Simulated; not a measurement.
All-electron atom: Hs9+ in [Rn] 5f13. All-electron calculation, non-relativistic Kohn-Sham, LDA (Slater exchange, Perdew-Wang correlation), spin-polarised, spherical densities, point nucleus; open shells are filled with parallel spins first (spin-orbit coupling, left out, can overturn this in heavy ions); relativity is left out, which matters for an element this heavy. Program: a radial shooting solver on a logarithmic mesh with Libxc functionals.

X-ray form factor f0, the Fourier transform of the density (f0(0) = 99):

| sin(theta)/lambda (1/angstrom) | f0 (electrons) |
|---|---|
| 0.05 | 98.392 |
| 0.1 | 96.625 |
| 0.15 | 93.855 |
| 0.2 | 90.313 |
| 0.25 | 86.259 |
| 0.3 | 81.947 |
| 0.4 | 73.358 |
| 0.5 | 65.611 |
| 0.6 | 59.008 |
| 0.8 | 48.750 |
| 1 | 41.349 |
| 1.25 | 34.798 |
| 1.5 | 29.898 |
| 2 | 21.963 |

The run behind this needed 0.28 s of wall time on one thread (processor not recorded).
